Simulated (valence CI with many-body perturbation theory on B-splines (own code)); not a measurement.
**E1 transitions of Np⁴⁺**

Computed by configuration interaction combined with many-body perturbation theory (CI+MBPT): three valence electrons over a frozen Dirac-Fock core [Rn], radial functions for each j: 8 s, 8 p, 9 d, 9 f, 6 g, 3 h, 2 i, with the one-electron correlation potential Σ1 (screened to all orders), the two-electron term Σ2, the three-electron term Σ3, Breit, model QED; the open f shell's mean field enters the energy denominators; selected single and double excitations, second order for the rest, scaled by the run's own slope (own B-spline code, finite nucleus).

Against measured spectra of neutral and singly charged lanthanides and actinides this method errs by a few hundred cm⁻¹ within a configuration and by up to about 5,000 between configurations. No measured spectrum was set against this ion. As an estimate, terms of the open shell hold to a few per cent of their energy, and close levels can change places. Core correlation moves these levels by up to 41000 cm⁻¹, and in measured spectra 5 to 20 % of such shifts remained as error; rates that hang on mixing are uncertain with them.

Lines 1 to 50 of 170 in falling wavelength, among levels below 90678 cm⁻¹, chosen from the strongest by gf and those to the six lowest levels. Wavelengths and rates use the calculated energies, so an error of 2000 cm⁻¹ moves a line at 176.4 nm by 3.5 % and its rate by three times that or more. Electric multipoles are in the length gauge, E1 and E2 with the static RPA response of the core. Weak lines are less certain than strong ones. Lines between different terms over intervals too small for the method are left out, as are lines whose strength nearly cancels. Where a level lies close to another of its J and parity, the split of strength between their lines is uncertain. The highest levels of a list are the least certain.

Names give the largest LS component (configuration and term), which can be under half, so a name can repeat, a term be missing and a line seem to break the LS rules; names also repeat where a configuration has a term twice. Letters in brackets count levels of one name in rising energy.

```tsv
λ vac (nm)	Upper	Lower	A (s⁻¹)	S (a.u.)
176.4	5f²6d ²I_13/2	5f³ ²I°_13/2	2.72e+06	1.03e-01
174.6	5f²6d ⁴G_5/2 [c]	5f³ ⁴D°_3/2	2.66e+06	4.19e-02
174.6	5f²6d ²P_1/2	5f³ ²D°_3/2 [a]	8.41e+06	4.41e-02
174.0	5f²6d ²F_7/2 [b]	5f³ ⁴D°_7/2	2.36e+06	4.91e-02
171.1	5f²6d ⁴G_5/2 [a]	5f³ ⁴G°_5/2	3.28e+06	4.87e-02
171.0	5f²6d ²H_11/2	5f³ ²H°_11/2 [a]	8.42e+06	2.49e-01
168.6	5f²6d ⁴K_11/2	5f³ ²H°_9/2 [a]	9.00e+05	2.55e-02
168.0	5f²6d ⁴G_5/2 [c]	5f³ ⁴D°_5/2	4.41e+06	6.19e-02
167.9	5f²6d ²H_9/2	5f³ ⁴F°_9/2	2.41e+06	5.64e-02
166.3	5f²6d ⁴I_9/2	5f³ ²H°_9/2 [a]	5.90e+06	1.34e-01
165.4	5f²6d ²F_5/2	5f³ ⁴D°_3/2	7.68e+06	1.03e-01
165.1	5f²6d ⁴G_5/2 [a]	5f³ ⁴F°_5/2	6.36e+02	8.47e-06
165.0	5f²6d ⁴H_11/2	5f³ ²I°_11/2	6.65e+06	1.77e-01
164.2	5f²6d ⁴K_11/2	5f³ ⁴I°_13/2	6.23e+04	1.63e-03
163.2	5f²6d ⁴H_7/2 [a]	5f³ ⁴G°_5/2	1.07e+07	1.83e-01
163.2	5f²6d ⁴I_13/2	5f³ ²L°_15/2 [a]	2.88e+06	8.65e-02
163.1	5f²6d ⁴F_7/2	5f³ ²G°_9/2 [a]	2.67e+06	4.58e-02
162.7	5f²6d ⁴G_5/2 [b]	5f³ ²D°_3/2 [a]	1.13e+07	1.44e-01
162.3	5f²6d ²F_7/2 [b]	5f³ ²D°_5/2 [a]	9.83e+06	1.66e-01
160.7	5f²6d ²F_7/2 [a]	5f³ ⁴D°_5/2	3.89e+07	6.38e-01
159.4	5f²6d ²F_5/2	5f³ ⁴D°_5/2	7.01e+06	8.41e-02
159.2	5f²6d ⁴F_7/2	5f³ ²D°_5/2 [a]	9.35e+06	1.49e-01
159.2	5f²6d ⁴D_3/2	5f³ ⁴D°_5/2	7.74e+06	6.16e-02
158.8	5f²6d ⁴G_7/2 [a]	5f³ ⁴G°_7/2	3.68e+06	5.81e-02
157.8	5f²6d ⁴H_7/2 [a]	5f³ ⁴F°_5/2	1.23e+07	1.92e-01
157.5	5f²6d ⁴H_11/2	5f³ ²H°_11/2 [b]	2.34e+06	5.42e-02
157.5	5f²6d ⁴F_3/2 [c]	5f³ ⁴D°_3/2	1.18e+07	9.14e-02
156.5	5f²6d ⁴G_7/2 [b]	5f³ ⁴D°_5/2	7.72e+06	1.17e-01
156.4	5f²6d ⁴H_7/2 [a]	5f³ ²H°_9/2 [a]	6.47e+04	9.78e-04
156.2	5f²6d ²P_1/2	5f³ ⁴S°_3/2	1.00e+07	3.77e-02
156.2	5f²6d ²H_9/2	5f³ ⁴F°_7/2	1.33e+07	2.50e-01
155.4	5f²6d ⁴F_5/2	5f³ ⁴D°_5/2	1.26e+07	1.40e-01
155.3	5f²6d ⁴D_3/2	5f³ ²P°_1/2	5.13e+07	3.79e-01
155.0	5f²6d ⁴G_11/2	5f³ ⁴G°_9/2	2.16e+06	4.76e-02
154.7	5f²6d ⁴G_5/2 [a]	5f³ ⁴F°_3/2	4.43e+07	4.86e-01
154.0	5f²6d ⁴I_13/2	5f³ ²K°_13/2	2.47e+06	6.23e-02
153.5	5f²6d ⁴H_9/2 [a]	5f³ ⁴G°_7/2	2.64e+07	4.72e-01
152.8	5f²6d ⁴G_9/2	5f³ ⁴G°_9/2	2.41e+07	4.25e-01
152.8	5f²6d ²F_5/2	5f³ ²D°_3/2 [a]	2.36e+07	2.49e-01
152.1	5f²6d ⁴P_1/2	5f³ ²D°_3/2 [a]	1.22e+07	4.23e-02
152.1	5f²6d ⁴F_3/2 [c]	5f³ ⁴D°_5/2	7.07e+06	4.91e-02
151.9	5f²6d ⁴G_9/2	5f³ ²G°_7/2 [a]	2.00e+07	3.47e-01
151.9	5f²6d ⁴G_7/2 [a]	5f³ ⁴F°_7/2	5.99e+06	8.28e-02
151.9	5f²6d ⁴G_7/2 [a]	5f³ ⁴G°_5/2	1.70e+07	2.35e-01
151.7	5f²6d ⁴G_5/2 [c]	5f³ ⁴G°_7/2	4.95e+06	5.12e-02
151.4	5f²6d ⁴K_11/2	5f³ ⁴I°_11/2	7.36e+04	1.51e-03
150.7	5f²6d ²F_7/2 [b]	5f³ ²G°_7/2 [a]	1.15e+07	1.55e-01
149.9	5f²6d ²H_11/2	5f³ ²H°_9/2 [a]	1.33e+07	2.66e-01
149.9	5f²6d ²H_9/2	5f³ ²H°_9/2 [a]	3.35e+07	5.57e-01
149.7	5f²6d ⁴H_11/2	5f³ ⁴G°_9/2	1.30e+07	2.59e-01
```

The run behind this took 5.2 min on one thread of Intel Xeon at 2.3 GHz. The host was shared with other jobs, which can slow a run.
